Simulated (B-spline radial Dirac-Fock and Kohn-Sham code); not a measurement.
## Atomic fermium: differential elastic cross section for positrons at 7.92 keV

Model: relativistic (Dirac) partial waves in the static field of the Dirac-Fock atom, without polarisation or absorption potentials. Program: an atomic code on a B-spline grid.

```
θ (°)  dσ/dΩ (a₀²/sr)
    5            32.9
   10            4.64
   15            1.44
   20           0.631
   25           0.326
   30           0.186
   35           0.116
   40          0.0766
   45          0.0535
   50          0.0389
   55          0.0293
   60          0.0227
   65          0.0180
   70          0.0146
   75          0.0120
   80          0.0100
   85         0.00852
   90         0.00733
   95         0.00637
  100         0.00560
  105         0.00498
  110         0.00446
  115         0.00404
  120         0.00369
  125         0.00340
  130         0.00315
  135         0.00295
  140         0.00278
  145         0.00264
  150         0.00252
  155         0.00243
  160         0.00236
  165         0.00230
  170         0.00227
  175         0.00224
```

The total elastic cross section is 4.26 a₀², the first transport cross section 0.138 a₀² and the second, weighted with (3/2) sin²θ, 0.285 a₀². The mean deflection is ⟨1 − cos θ⟩ = 0.0324, and 0.60 % of the collisions scatter beyond 90°.

Values without a named source are computed, but for edge energies of neutral atoms, which are taken from tables.
